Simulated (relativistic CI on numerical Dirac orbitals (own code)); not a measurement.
Radial parameters of Es XLIV

Method of calculation: Dirac-Coulomb-Breit CI, separate exchange-only KLI orbitals for each configuration, QED by a radiative potential, unscaled Slater integrals (own radial code, finite nucleus).

Slater integrals F^k, G^k are unscaled and averaged over j, outside the closed core [Ar] 3d10; ζ comes from projecting the Hamiltonian with its Breit term on Σ l·s of the shell.

- 4s²4p⁶4d¹⁰4f¹⁰: F^2(4f,4f) = 369170, F^4(4f,4f) = 241210, F^6(4f,4f) = 176580, ζ(4f) = 44789 cm⁻¹; <r>(4f) = 0.2857, <r^2>(4f) = 0.09319 (bohr units).
- 4s²4p⁶4d⁹4f¹¹: ζ(4d) = 223370, F^2(4f,4f) = 368660, F^4(4f,4f) = 240860, F^6(4f,4f) = 176320, F^2(4d,4f) = 330520, F^4(4d,4f) = 214600, G^1(4d,4f) = 341190, G^3(4d,4f) = 234140, G^5(4d,4f) = 171650, ζ(4f) = 44509 cm⁻¹; <r>(4d) = 0.3037, <r^2>(4d) = 0.1057, <r>(4f) = 0.286, <r^2>(4f) = 0.09341 (bohr units).
- 4s²4p⁶4d¹⁰4f⁹5s: F^2(4f,4f) = 371610, F^4(4f,4f) = 242910, F^6(4f,4f) = 177860, ζ(4f) = 45459, G^3(4f,5s) = 51026 cm⁻¹; <r>(4f) = 0.2841, <r^2>(4f) = 0.09212, <r>(5s) = 0.5062, <r^2>(5s) = 0.2862 (bohr units).

Averages of the first 10 configurations, taken without configuration mixing, which lowers the lowest level and can move excited configurations by several eV; other configurations of the list can lie among them:

| Configuration | Parity | States | Average energy above the lowest level (eV) |
| --- | --- | --- | --- |
| 4s²4p⁶4d¹⁰4f¹⁰ | even | 1001 | 47.8 |
| 4s²4p⁶4d⁹4f¹¹ | odd | 3640 | 470.6 |
| 4s²4p⁶4d¹⁰4f⁹5s | odd | 4004 | 390.5 |
| 4s²4p⁶4d⁸4f¹² | even | 4095 | 896.8 |
| 4s²4p⁶4d¹⁰4f⁸5s² | even | 3003 | 748.6 |
| 4s²4p⁵4d¹⁰4f¹¹ | even | 2184 | 940.6 |
| 4s²4p⁴4d¹⁰4f¹² | even | 1365 | 1834.4 |
| 4s4p⁶4d¹⁰4f¹¹ | odd | 728 | 1385.5 |
| 4s²4p⁵4d⁹4f¹² | odd | 5460 | 1363.4 |
| 4p⁶4d¹⁰4f¹² | even | 91 | 2727.1 |

Cost: the calculation behind this took 1.2 s of wall time on one thread (processor not recorded).
